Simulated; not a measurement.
Born–Oppenheimer molecular dynamics of F3GeHO (6 atoms, charge 0, multiplicity 1). It starts from a relaxed structure.

Computed with RKS PBE-D4/def2-SVP.

| Property | Result |
| --- | --- |
| ensemble | NVT, Langevin thermostat |
| time step | 2.5 fs |
| steps asked | 40 |
| set temperature | 300 K |
| friction | 0.01 /fs |
| seed | 135072 |

First frame:

```xyz
6
Properties=species:S:1:pos:R:3
Ge 0.014 -0.055 0.024
F 0.075 0.067 1.750
F 1.613 0.044 -0.609
F -0.860 1.331 -0.533
O -0.691 -1.573 -0.504
H -1.480 -1.796 0.028
```

What does the run give?

All steps were run.

```json
{"steps done": "40", "time covered": "100 fs", "mean temperature over the second half": "481 K", "spread of the potential energy over the second half": "101.3 meV per atom", "mean potential energy of the second half above the start": "123.2 meV per atom"}
```

The mean temperature of the second half is 60 % above the set value. A step of 2.5 fs is long for free X–H stretches (periods near 10 fs) and can bias their spread and the temperature. A run of 0.1 ps of so small a system gives no equilibrium averages. The orbitals stay closed-shell, which can raise the energy where a bond breaks towards radicals; this wasn't checked here.

What happens to the structure?

Parted: O5–H6 0.98 → 1.35 Å. It ends as F3GeO + H. Pairs count as bonded within 1.25 times the sum of covalent radii (0.12 Å more for H–H). This is one draw of velocities; another would differ in detail.

How do temperature and energy run in time?


| time (fs) | T (K) | potential energy less start (eV) |
| --- | --- | --- |
| 0.0 | 250 | 0.000 |
| 2.5 | 189 | 0.009 |
| 5.0 | 170 | 0.027 |
| 7.5 | 181 | 0.045 |
| 10.0 | 175 | 0.060 |
| 12.5 | 181 | 0.066 |
| 15.0 | 174 | 0.069 |
| 17.5 | 192 | 0.061 |
| 20.0 | 197 | 0.058 |
| 22.5 | 225 | 0.051 |
| 25.0 | 226 | 0.043 |
| 27.5 | 238 | 0.057 |
| 30.0 | 262 | 0.067 |
| 32.5 | 250 | 0.069 |
| 35.0 | 243 | 0.095 |
| 37.5 | 259 | 0.108 |
| 40.0 | 232 | 0.084 |
| 42.5 | 214 | 0.098 |
| 45.0 | 251 | 0.099 |
| 47.5 | 302 | 0.060 |
| 50.0 | 281 | 0.143 |
| 52.5 | 294 | 0.183 |
| 55.0 | 317 | 0.099 |
| 57.5 | 296 | 0.334 |
| 60.0 | 336 | 0.583 |
| 62.5 | 493 | 0.417 |
| 65.0 | 372 | 0.870 |
| 67.5 | 1337 | 1.626 |
| 70.0 | 181 | 2.521 |
| 72.5 | 1383 | 1.602 |
| 75.0 | 326 | 0.880 |
| 77.5 | 365 | 0.397 |
| 80.0 | 268 | 0.480 |
| 82.5 | 155 | 0.498 |
| 85.0 | 324 | 0.378 |
| 87.5 | 370 | 0.323 |
| 90.0 | 264 | 0.457 |
| 92.5 | 415 | 0.598 |
| 95.0 | 533 | 0.511 |
| 97.5 | 348 | 0.932 |
| 100.0 | 1450 | 1.693 |

The run took 62 s on 2 threads of Arm Neoverse V2 (shared host), peak memory 0.13 GiB.
